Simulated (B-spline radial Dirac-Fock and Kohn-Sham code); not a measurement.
# 2p3/2 emission of Es⁶⁺

System: einsteinium as Es⁶⁺, configuration 1s2 2s2 2p6 3s2 3p6 3d10 4s2 4p6 4d10 4f14 5s2 5p6 5d10 5f7 6s2 6p6.

Input of the calculation (task.json; shells as n, l, electrons):

```json
{"items": [{
  "Z": 99,
  "q": 6,
  "cfg": [[1, 0, 2], [2, 0, 2], [2, 1, 6], [3, 0, 2], [3, 1, 6], [3, 2, 10], [4, 0, 2], [4, 1, 6], [4, 2, 10], [4, 3, 14], [5, 0, 2], [5, 1, 6], [5, 2, 10], [5, 3, 7], [6, 0, 2], [6, 1, 6]],
  "A": 252,
  "rrms": 5.8505,
  "do": ["binding", "quiet", "decay"],
  "holes": ["K", "L1", "L2", "L3", "M1", "M2", "M3", "M4", "M5", "N1", "N2", "N3", "N4", "N5", "N6", "N7"]
}]}
```

Command: `python xray_run.py task.json out`

Calculated with a radial finite-basis atomic code, using independent-particle rates on relativistic LDA orbitals of the hole state (multipoles up to L = 3, Coulomb Auger matrix elements, transition energies from Dirac-Fock).

| line | multipole | energy (eV) | rate (s⁻¹) | share (%) |
| --- | --- | --- | --- | --- |
| Lℓ | E1 | 13392.7 | 3.84e+14 | 5.01 |
| L3-M2 | E2 | 13814.8 | 5.12e+12 | 0.0668 |
| L3-M3 | E2 | 15112.0 | 4.72e+12 | 0.0615 |
| Lα2 | E1 | 15762.5 | 5.76e+14 | 7.52 |
| Lα1 | E1 | 16010.8 | 5.06e+15 | 66.0 |
| Lβ6 | E1 | 18493.1 | 9.97e+13 | 1.30 |
| Lβ15 | E1 | 19348.9 | 1.19e+14 | 1.55 |
| Lβ2 | E1 | 19412.1 | 1.10e+15 | 14.4 |
| L3-N6 | E2 | 19818.0 | 2.03e+12 | 0.0265 |
| L3-N7 | E2 | 19834.8 | 1.11e+13 | 0.145 |
| Lβ7 | E1 | 19944.7 | 2.74e+13 | 0.357 |
| L3-O4 | E1 | 20240.3 | 2.57e+13 | 0.336 |
| Lβ5 | E1 | 20254.1 | 2.39e+14 | 3.12 |
| L3-P1 | E1 | 20334.9 | 6.36e+12 | 0.0830 |

The listed lines hold 99.9 % of the radiative rate. The radiative width is 5.04 eV in the length form and 5.12 eV in the velocity form; the two differ because the transition energies are not eigenvalue differences of the potential that gave the orbitals.
